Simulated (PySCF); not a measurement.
A side-by-side comparison of computed properties.

First species: C6H11N2PSi.
InChI=1S/C6H11N2PSi/c1-7-10(9)6-4-2-3-5-8-6/h2-5,7,10H,9H2,1H3/t10-/m1/s1

Second species: C3H14N2SSi2.
Z-matrix (Å and degrees, GFN2-xTB geometry), rows numbered from 1:
```
C 
C   1  1.5276
C   2  1.5294  1  110.74
N   2  1.4457  1  109.72  3   123.69
Si  4  1.7095  2  122.94  1   152.46
N   5  1.7375  4  103.85  2  -179.34
Si  6  1.7128  5  125.18  4  -165.43
S   7  2.1515  6  107.23  5   179.32
H   1  1.0868  2  110.48  3    61.02
H   1  1.0884  2  110.11  3   -59.02
H   1  1.0868  2  110.09  3  -178.69
H   2  1.0944  1  109.32  3  -119.92
H   3  1.0884  2  110.04  1    60.34
H   3  1.0868  2  110.62  1   -59.74
H   3  1.0869  2  109.87  1   179.91
H   4  1.0106  2  111.15  1   -59.18
H   5  1.4650  4  106.94  2   -59.82
H   5  1.4677  4  118.71  2    65.12
H   6  1.0082  5  114.53  4    37.71
H   7  1.4564  6  108.64  5    62.60
H   7  1.4564  6  116.07  5   -65.67
H   8  1.3237  7   96.51  6   -57.67
```

Levels: PBE0/pcSseg-1 for HOMO energy, LUMO energy and HOMO–LUMO gap. Geometries: GFN2-xTB. All species are isolated and taken at one optimised geometry, non-relativistic unless stated. Electronic properties by PySCF.

The conformers computed, where there is a choice (atom-mapped SMILES and torsion angles):
- `[CH3:1][NH:2][Si@H:3]([PH2:4])[c:5]1[cH:6][cH:7][cH:8][cH:9][n:10]1`: C1–N2–Si3–P4 -52°, N2–Si3–C5–C6 118°, H–P4–Si3–N2 176°, H–P4–Si3–N2 84°

The conformers of `CC(C)N[SiH2]N[SiH2]S` aren't listed.

```json
{"property": "HOMO energy", "column X": "-6.60 eV", "column Y": "-6.94 eV"}
{"property": "LUMO energy", "column X": "-1.01 eV", "column Y": "0.20 eV"}
{"property": "HOMO–LUMO gap", "column X": "5.59 eV", "column Y": "7.14 eV"}
```

(1) Which column belongs to which species?

(2) How does each property change from the first species to the second?

Results:

(1) Column X is the first species and column Y the second. The first has 21 atoms and 90 electrons, the second 22 and 90.

(2) HOMO energy -0.34 eV; LUMO energy +1.21 eV; HOMO–LUMO gap +1.55 eV.

Run times: of two timed runs behind this (PBE0/pcSseg-1 NMR shielding; inputs of 21 to 22 atoms), the shorter took 64 s of wall time and the longer 87 s, on one thread of Arm Neoverse N1 or Arm Neoverse V1. The hosts were shared with other jobs.
